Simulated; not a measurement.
The numbers below are computed, except where a source is named.
Neutral lawrencium, configuration [Rn] 5f13 7p4 (not the ground configuration). Code: a radial shooting solver on a logarithmic mesh with Libxc functionals. Model: Dirac Kohn-Sham, PBEsol, spin-unpolarised, spherical densities, finite nucleus; open shells fill j = l - 1/2 first; Fermi nuclear charge, rms radius 5.95 fm (estimated from 0.836 A^(1/3) + 0.57 fm).

Unscreened Slater integrals over Kohn-Sham orbitals (eV). Large and small components are both included.

integral,value
"F0(7p3/2,7p3/2)",5.5227
"F2(7p3/2,7p3/2)",3.0208
"F0(7p3/2,7p1/2)",5.9828
"G2(7p3/2,7p1/2)",2.9793
"F0(7p3/2,5f7/2)",7.1857
"F2(7p3/2,5f7/2)",0.97111
"G2(7p3/2,5f7/2)",0.23857
"G4(7p3/2,5f7/2)",0.21249
"F0(7p3/2,5f5/2)",7.1957
"F2(7p3/2,5f5/2)",0.94026
"G2(7p3/2,5f5/2)",0.22980
"G4(7p3/2,5f5/2)",0.20463
"F0(7p1/2,7p1/2)",6.6470
"F0(7p1/2,5f7/2)",8.5700
"G4(7p1/2,5f7/2)",0.31197
"F0(7p1/2,5f5/2)",8.5849
"G2(7p1/2,5f5/2)",0.33342
"F0(5f7/2,5f7/2)",25.399
"F2(5f7/2,5f7/2)",12.647
"F4(5f7/2,5f7/2)",8.2887
"F6(5f7/2,5f7/2)",6.1001
"F0(5f7/2,5f5/2)",25.759
"F2(5f7/2,5f5/2)",12.832
"F4(5f7/2,5f5/2)",8.4147
"G2(5f7/2,5f5/2)",12.806
"G4(5f7/2,5f5/2)",8.4008
"G6(5f7/2,5f5/2)",6.1855
"F0(5f5/2,5f5/2)",26.134
"F2(5f5/2,5f5/2)",13.036
"F4(5f5/2,5f5/2)",8.5572

The calculation behind this took 0.22 s (wall time) on one thread (processor not recorded).
